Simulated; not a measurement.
An input meant for Tm(CH2SiH3)3 (C₃H₁₅Si₃Tm) (charge 0, triplet; atoms displaced at random, 0.08 Å in each coordinate).

```yaml
crystal:
  periodic: [false, false, false]
  atoms:
    - {symbol: Tm, position_ang: [0.029560, 0.033327, -0.005568]}
    - {symbol: C, position_ang: [2.166917, 0.226054, 0.592256]}
    - {symbol: Si, position_ang: [2.771938, 0.081697, -1.140495]}
    - {symbol: H, position_ang: [2.360527, 1.069256, 1.090543]}
    - {symbol: H, position_ang: [2.573426, -0.773187, 1.220556]}
    - {symbol: H, position_ang: [1.302702, -0.158863, -2.029918]}
    - {symbol: H, position_ang: [3.232461, 1.377445, -1.815277]}
    - {symbol: H, position_ang: [3.352412, -1.138356, -1.641415]}
    - {symbol: C, position_ang: [-1.194176, 1.884389, 0.086093]}
    - {symbol: Si, position_ang: [-1.434468, 2.565724, 1.740303]}
    - {symbol: H, position_ang: [-0.569643, 2.714024, -0.460198]}
    - {symbol: H, position_ang: [-2.145058, 2.003261, -0.664520]}
    - {symbol: H, position_ang: [-2.296335, 1.513419, 2.396809]}
    - {symbol: H, position_ang: [-0.437981, 2.793661, 2.643029]}
    - {symbol: H, position_ang: [-2.387075, 4.011741, 1.981368]}
    - {symbol: C, position_ang: [-0.758212, -2.374551, 0.491561]}
    - {symbol: Si, position_ang: [-1.158152, -2.679411, -1.284535]}
    - {symbol: H, position_ang: [-0.000913, -3.035478, 1.051541]}
    - {symbol: H, position_ang: [-1.595466, -2.390159, 1.105613]}
    - {symbol: H, position_ang: [-1.094708, -1.279228, -1.897087]}
    - {symbol: H, position_ang: [-0.070525, -3.453981, -2.073707]}
    - {symbol: H, position_ang: [-2.480326, -2.970194, -1.759519]}
basis:
  gaussian: {orbitals: def2-mTZVP}
magnetization: {spin_polarized: true, initial_magnetization: 3}
hamiltonian: {xc: {name: rPW86-PBE}, dispersion: d3bjatm}
scf: {omitted_lower_state_checks: [starts]}
```

```sh
$ dft run in.yaml --threads 4 --pin off --events-out ev --progress --plain --max-ram 6963MiB
```

(1) Predict how the program answers.

Results:

(1) The input was rejected before any iteration. The number of unpaired electrons doesn't fit the electron count.
```
Error: a molecule whose nuclei and cores have a total charge of 116 cannot have a net charge of 0 together with 3 unpaired electrons
```

Cost: the run behind this (22 atoms in its input) lasted 0.05 s of wall time on 4 threads of Arm Neoverse V2. The host was shared with other jobs. The program was a development build.
